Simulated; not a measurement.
`C[CH2][SbH][SiH3]` + `[SiH3][SeH]` → `[SiH3][SbH2]` + `CC[Se][SiH3]`  (redistribution)

Isolated molecules relaxed with PBE0-D4/def2-TZVP; ΔE leaves out vibrations. CCSD(T)/CBS adds triple-zeta CCSD(T) − MP2 to the extrapolated MP2 energy (def2 sets, frozen cores). Functionals use def2-TZVPP. def2 core potentials past Kr. For Sb, Se outer-core shells are correlated without core-valence functions, which leaves a few kJ/mol of doubt a bond. Scalar relativity is left out up to krypton. Each species was taken in one conformer, which may not be the lowest.

**Question.** Is it downhill or uphill in electronic energy at CCSD(T)/CBS, and by how much? (Estimate.)

**Answer.** The program gave: Uphill: ΔE = +16.5 kJ/mol.

**Question.** What do these levels give: PBE-D4, revPBE-D4, ωB97M-V, B2PLYP, revPBE, BLYP, BHLYP, LC-ωPBE, MP2/def2-SVP, HF/def2-TZVPP, HF/def2-QZVPP, CCSD/CBS(def2)? (An estimate is asked.)

**Answer.** Computed: PBE-D4 11.0, revPBE-D4 10.3, ωB97M-V 11.6, B2PLYP 11.9, revPBE 10.8, BLYP 10.7, BHLYP 9.7, LC-ωPBE 11.1, MP2/def2-SVP 13.3, HF/def2-TZVPP 7.8, HF/def2-QZVPP 8.5, CCSD/CBS(def2) 16.0 kJ/mol.

Largest T1 diagnostic among the species: 0.014.

Leaving LDA and LC-ωPBE aside and taking each functional with its dispersion term where it has one, the values, not all of them listed here, spread over 4.4 kJ/mol, from B97M-V to B2PLYP. At CCSD(T), def2-SVP lies −4.4 kJ/mol from the extrapolated value and def2-TZVPP −3.6 kJ/mol. In def2-TZVPP, CCSD(T) changes the Hartree–Fock value by +5.0 kJ/mol (the triples alone add +0.5 kJ/mol) and MP2 changes it by +7.2 kJ/mol.

Wall times of runs on species here (6 to 13 atoms): revPBE-D4/def2-TZVPP single point (4 runs), 0.9 to 2.3 s each; CCSD(T)/def2-SVP single point (4 runs), 0.95 to 7.5 s each; wB97M-V/def2-TZVPP single point (4 runs), 4.6 to 14 s each; PBE0-D4/def2-TZVP vibrational analysis (4 runs), 33 s to 3.2 min each. They ran on 2 to 4 threads of Arm Neoverse V1 or Arm Neoverse V2 (where recorded). Some hosts were shared, and the program was a development build.
